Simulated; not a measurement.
Reactions of `O[C](F)(F)[GeH3]`.

Isolated molecules relaxed with PBE0-D4/def2-TZVP; ΔE leaves out vibrations. CCSD(T)/CBS adds triple-zeta CCSD(T) − MP2 to the extrapolated MP2 energy (def2 sets, frozen cores). This one scheme is used for every species, atoms too. DFT in def2-TZVPP. Open shells (•) are unrestricted, without spin–orbit coupling. Spin–orbit coupling would lower the free atoms: a little for C, F, O; clearly for Ge. Bonds to Ge are less sure, by a few kJ/mol each and by 10 to 20 or more in all where they break to atoms, as the def2 sets lack core-valence functions. Scalar relativity is left out up to krypton. Each species was taken in one conformer, which may not be the lowest.

```tsv
reaction	PBE-D4 (kJ/mol)	ωB97X-V (kJ/mol)	CCSD(T)/CBS(def2) (kJ/mol)
`O[C](F)(F)[GeH3]` + H₂ → GeH₄ + `OC(F)F`	-65	-74	-71
`O[C](F)(F)[GeH3]` + CH₃NH₂ → `CNC(O)(F)F` + GeH₄	-35	-47	-40
`O[C](F)(F)[GeH3]` + `[SiH3]N[SiH3]` → `[SiH3][N]([SiH3])[GeH3]` + `OC(F)F`	-54	-62	-67
`O[C](F)(F)[GeH3]` → `[CH3][Ge]([OH])([F])[F]`	-359	-380	-401
`O[C](F)(F)[GeH3]` → C• + 2 F• + Ge• + 4 H• + O•	3104	3040	3031
`O[C](F)(F)[GeH3]` → `F[C]F` + `[OH][GeH3]`	206	194	186
`O[C](F)(F)[GeH3]` + `[AlH2][NH][SiH3]` → `[AlH2][NH][SiH2][GeH3]` + `OC(F)F`	-71	-64	-67
`O[C](F)(F)[GeH3]` + `[F][GeH2][CH2]Cl` → `[F][GeH2][CH2][GeH3]` + `OC(F)(F)Cl`	-46	-50	-51
`O[C](F)(F)[GeH3]` + `N[SiH2][SiH3]` → `[SiH3][SiH2][NH][GeH3]` + `OC(F)F`	-50	-60	-63
`O[C](F)(F)[GeH3]` → `C[O][GeH]([F])[F]`	-254	-277	-289
```

Largest T1 diagnostic: 0.017, for `F[C]F`.

Wall times of runs on species here (2 to 13 atoms): PBE-D4/def2-TZVPP single point (19 runs), 0.1 to 6 s each; PBE0-D4/def2-TZVP vibrational analysis (15 runs), 0.15 s to 4 min each. They ran on 2 to 4 threads of various AMD EPYC, Arm Neoverse and Intel Xeon processors (where recorded). Some hosts were shared, and the program was a development build.
